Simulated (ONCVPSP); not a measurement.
**Cutoff test, Ga, ONCV**

ONCVPSP 4.0.1 input, shortened (lines: element, Z, core and valence counts, functional; n l f; lmax; l rc ep ncon nbas qcut; lloc lpopt rc5 dvloc0; l nproj debl; icmod fcfact rcfact), PBE, scalar-relativistic:

```
  Ga 31.00    3    5        4      upf
    1    0    2.00
    2    0    2.00
    2    1    6.00
    3    0    2.00
    3    1    6.00
    3    2   10.00
    4    0    2.00
    4    1    1.00
    3
    0    1.30    0.00    3    8   11.60
    1    1.20    0.00    4    7   12.30
    2    0.90    0.00    3    7   14.90
    3    1.10    0.04    4    7   10.50
    2    5    0.90    0.00
    0    2    1.40
    1    2    2.80
    2    0    2.60
    3    1    3.00
    1    0.65    0.00
```

Question: For each optimised wave give the share of its norm inside rc, the residual kinetic energy above qcut (Ha) and the cutoffs (Ha) for errors of 10, 1, 0.1 and 0.01 mHa per electron.

Answer:

```csv
wave,norm inside rc,residual KE,10 mHa,1 mHa,0.1 mHa,0.01 mHa
3s,0.984,1.4e-08,15.2,32.1,43.3,51.3
4s,0.089,1.5e-08,11.7,27.8,41.8,50.9
3p,0.952,2.8e-07,41.7,51.6,60.1,66.9
4p,0.022,3.0e-08,26.2,39.0,50.0,59.3
3d,0.677,8.3e-05,84.4,97.7,110.4,322.0
f projector 1,0.000,5.9e-07,0.0,0.1,0.2,0.4
```

The occupied waves need 98 Ha and 110 Ha for 1 and 0.1 mHa. Rows with under 1 % of the norm inside rc give no meaningful cutoff. 1 of 4 tests not solved or not reliable.

The ONCVPSP run behind this needed 3.2 s of wall time on one thread (processor not recorded).
